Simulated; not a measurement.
Reactions of CH₇SSbSi (`C[SiH2][SbH][SH]`).

Computed with an electronic-structure code on PBE0-D4/def2-TZVP structures; ΔE is electronic, products minus reactants. CCSD(T)/CBS is the MP2 limit (def2-TZVPP, def2-QZVPP) plus CCSD(T) − MP2 in def2-TZVPP, frozen cores. This one scheme is used for every species. def2 core potentials past Kr. For Sb outer-core shells are correlated without core-valence functions, which leaves a few kJ/mol of doubt a bond. Each species was taken in one conformer, which may not be the lowest.

(1) Order these by ΔE at CCSD(T)/CBS, lowest first. (Best estimate.)
A. `C[SiH2][SbH][SH]` + `C[SiH](S)Cl` → `C[SiH2]S[SiH](C)Cl` + `[SH][SbH2]`
B. `C[SiH2][SbH][SH]` + `[F][Al]([F])[SiH3]` → `C[SiH2][Al]([F])[SiH3]` + `[F][SbH][SH]`
C. `C[SiH2][SbH][SH]` + `NB(O)Cl` → `C[SiH2]B(O)Cl` + `[NH2][SbH][SH]`
D. `C[SiH2][SbH][SH]` + NH₃ → `C[SiH2]N` + `[SH][SbH2]`
E. `C[SiH2][SbH][SH]` + PH₃ → `C[SiH2]P` + `[SH][SbH2]`
F. `C[SiH2][SbH][SH]` + `CN[SiH3]` → `C[SiH2]N(C)[SiH3]` + `[SH][SbH2]`

Largest T1 diagnostic: 0.014, for `[F][SbH][SH]`.

Results:

(1) A (-8.2 kcal/mol), F (-5.1 kcal/mol), D (-1.5 kcal/mol), E (+4.2 kcal/mol), C (+41.7 kcal/mol), B (+44.4 kcal/mol).

Wall-clock times of runs on species here: PBE0-D4/def2-TZVP vibrational analysis (13 runs), 7.5 s to 2.8 min each. They ran on 2 to 4 threads of various AMD EPYC, Arm Neoverse and Intel Xeon processors (where recorded), plus one NVIDIA H100 GPU for one of the runs. Some shared hosts and GPUs; development build.
